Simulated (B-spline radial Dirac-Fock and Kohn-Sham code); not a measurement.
**Subshell cross sections of Fm⁶⁺, photon energy 193 eV**

System: the Fm⁶⁺ ion, configuration [Rn] 5f8.

The run's input, task.json:

```json
{"items": [{
  "Z": 100,
  "q": 6,
  "cfg": [[1, 0, 2], [2, 0, 2], [2, 1, 6], [3, 0, 2], [3, 1, 6], [3, 2, 10], [4, 0, 2], [4, 1, 6], [4, 2, 10], [4, 3, 14], [5, 0, 2], [5, 1, 6], [5, 2, 10], [5, 3, 8], [6, 0, 2], [6, 1, 6]],
  "A": 257,
  "rrms": 5.8852,
  "do": ["binding", "quiet", "photo", "scan"],
  "hv": [70.3, 131.0, 165.0, 193.0, 396.0, 585.0, 732.0, 830.0, 958.0, 1160.0, 2730.0, 2830.0, 2960.0, 3150.0, 7050.0, 7100.0, 8050.0, 8260.0, 13100.0, 29700.0, 31600.0, 34000.0, 49700.0, 77200.0]
}]}
```

Run with: `python xray_run.py task.json out`

Calculated with an atomic code on a B-spline grid, using the independent-particle Dirac-Slater model, thresholds from Dirac-Fock. The asymmetry parameter β is from the dipole term alone. Kinetic energies are from the vacuum level. Open shells are spread statistically over j, without multiplet splitting.

The last column is dσ/dΩ = σ/(4π) · [1 + β P₂(cos θ)] at θ = 90° from the polarisation vector of linearly polarised light.

```
subshell  electrons  binding (eV)  kinetic (eV)  σ (kb)      β  dσ/dΩ (kb/sr)
   5f5/2       3.43         96.95         96.05     321   1.19           10.3
   5f7/2       4.57         94.55         98.45     334   1.36           8.54
      6s          2         150.8         42.18    48.0  -0.42           4.62
   6p1/2          2         120.7         72.31     101   1.16           3.36
   6p3/2          4         100.7         92.33     135  -0.41           12.9
```

Branching ratios of the spin-orbit partners (statistical value in brackets): 5f 1.04 (1.33), 6p 1.34 (2.00).

At such low photon energies correlation between channels can change these cross sections by tens of per cent.

Run: 6.0 s of CPU time on 1 thread of Neoverse-V2 (shared host), peak memory 0.46 GiB.
